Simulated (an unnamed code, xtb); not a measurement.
Isomers of C4H8N2Si in order of energy

6 gas-phase structures of C4H8N2Si, from a drawn sample of its isomers (lower ones may exist). Each was relaxed with GFN2-xTB:

A. `C[SiH2]c1c[nH]cn1`, a singlet
B. `[SiH3]Cc1cnc[nH]1`, a singlet
C. `[SiH3]Cc1ncc[nH]1`, a singlet
D. `[SiH3]Cc1cn[nH]c1`, a singlet
E. `Cc1cnn([SiH3])c1`, a singlet
F. `Cc1cnc([SiH3])[nH]1`, a singlet

Make a reasoned guess at their ranking by r2SCAN-D4/def2-SVP single-point energy.

Calculated order at r2SCAN-D4/def2-SVP: A (0.0), F (18.5), C (24.3), B (31.7), E (39.8), D (80.1) kJ/mol.

Energies above the lowest of each column, in kJ/mol; the last columns are at PBE-D3(BJ)/def2-SVP geometries (a dash: not run or not comparable):

```
structure  GFN2-xTB  HF/STO-3G  r2SCAN-D4/def2-SVP  PBE-D3(BJ)/def2-SVP  CCSD(T)/def2-SVP + ΔMP2/def2-TZVPP
        A      78.4        7.7                 0.0                  0.0                                 0.0
        F      31.5       21.9                18.5                 16.0                                26.6
        C      39.6       43.1                24.3                 20.2                                29.7
        B      45.5       46.6                31.7                 26.4                                36.9
        E       0.0        0.0                39.8                 35.6                                32.6
        D     101.0       86.7                80.1                 71.9                                   –
```

CCSD(T)/def2-SVP + ΔMP2/def2-TZVPP puts A lowest of those it was run on; GFN2-xTB picks E, HF/STO-3G picks E. CCSD(T)/def2-SVP + ΔMP2/def2-TZVPP orders those it was run on as A (0.0), F (26.6), C (29.7), E (32.6), B (36.9) kJ/mol. Less than 1 kcal/mol parts F and C; C and E, so the order within those pairs means little. Flexible structures stand in one conformer each, not always the lowest. A keeps a small imaginary mode. F keeps a small imaginary mode. E keeps a small imaginary mode. Frequencies (GFN2-xTB) were run for A, B, C, E, F alone. ΔMP2 is the change of the MP2 energy from the smaller to the larger basis.

Over these structures GFN2-xTB departs from r2SCAN-D4/def2-SVP by 21.8 kJ/mol on average once a common shift is removed. The r2SCAN-D4/def2-SVP energy: about 1.9 s on a shared host. (unnamed code, xtb 6.7.1.)

Hardware used for the timed runs behind this: 4 threads of Arm Neoverse V1. The machines were shared, and the unnamed code was a development build.
